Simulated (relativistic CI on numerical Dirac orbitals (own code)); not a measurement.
Calculated at this level of theory: Dirac-Coulomb-Breit CI, separate exchange-only KLI orbitals for each configuration, QED by a radiative potential, unscaled Slater integrals (own radial code, finite nucleus).

Configurations in the expansion (outside the closed core [Ne]): 3s2 3p6 3d8, 3s2 3p5 3d9, 3s2 3p4 3d10, 3s 3p6 3d9, 3p6 3d10, 3s 3p5 3d10, 3s2 3p6 3d7 4s, 3s2 3p6 3d7 4p, 3s2 3p4 3d9 4s, 3s2 3p6 3d7 4d, 3s2 3p5 3d8 4s, 3s2 3p6 3d7 4f, 3s2 3p4 3d9 4p, 3s2 3p4 3d9 4d, 3s2 3p5 3d8 4p, 3s2 3p6 3d6 4s2, 3s 3p5 3d9 4s, 3s2 3p6 3d6 4s 4p, 3s2 3p5 3d8 4d, 3s 3p5 3d9 4p, 3s2 3p6 3d7 5s, 3s2 3p5 3d8 4f, 3s2 3p6 3d6 4s 4d, 3s2 3p6 3d6 4p2, 3s 3p6 3d8 4s, 3s2 3p5 3d7 4s2, 3s 3p5 3d9 4d, 3s2 3p6 3d7 5p, 3s2 3p6 3d6 4p 4d, 3p6 3d9 4s, 3s2 3p6 3d7 5d, 3s2 3p5 3d7 4s 4p, 3s 3p6 3d8 4p, 3s2 3p6 3d7 5f, 3s2 3p6 3d7 5g, 3p6 3d9 4p. Levels of other configurations are missing.

At this charge energies of transitions that change n are usually good to better than 1 %, and those within a shell (Δn = 0) to a few per cent.

Outline of the computed level scheme of Fm LXXV. Lowest level of each configuration: 3s2 3p6 3d8 3F_4 at 0.00 eV; 3s2 3p5 3d9 3F°_4 at 828.78 eV; 3s2 3p4 3d10 3P_2 at 1704.55 eV; 3s 3p6 3d9 3D_3 at 2700.08 eV; 3s2 3p6 3d7 4s 5F_5 at 3350.54 eV; 3s2 3p6 3d7 4p 3F°_4 at 3514.22 eV; 3s 3p5 3d10 3P°_2 at 3532.53 eV.

Some strong electric-dipole decays among the lowest 45 levels: 3s2 3p4 3d10 1D_2 → 3s2 3p5 3d9 3F°_3 (6.6e+13 s⁻¹); 3s 3p5 3d10 1P°_1 → 3s2 3p4 3d10 3P_2 (6.3e+13 s⁻¹); 3s2 3p5 3d9 3D°_1 → 3s2 3p6 3d8 3F_2 (5.8e+13 s⁻¹); 3s 3p6 3d9 3D_3 → 3s2 3p5 3d9 3F°_4 (4.7e+13 s⁻¹); 3s2 3p5 3d9 3F°_3 → 3s2 3p6 3d8 1G_4 (4.7e+13 s⁻¹); 3s 3p5 3d10 3P°_2 → 3s2 3p4 3d10 3P_2 (3.7e+13 s⁻¹); 3s 3p6 3d9 3D_2 → 3s2 3p5 3d9 3F°_3 (3.5e+13 s⁻¹); 3s2 3p5 3d9 3F°_2 → 3s2 3p6 3d8 3F_2 (3.2e+13 s⁻¹).

LS names give the leading component of a level, which can be under half, so a name can repeat, a term be missing and a line seem to break the LS rules.

Run time: the run behind this took 6.7 s on one thread (processor not recorded).
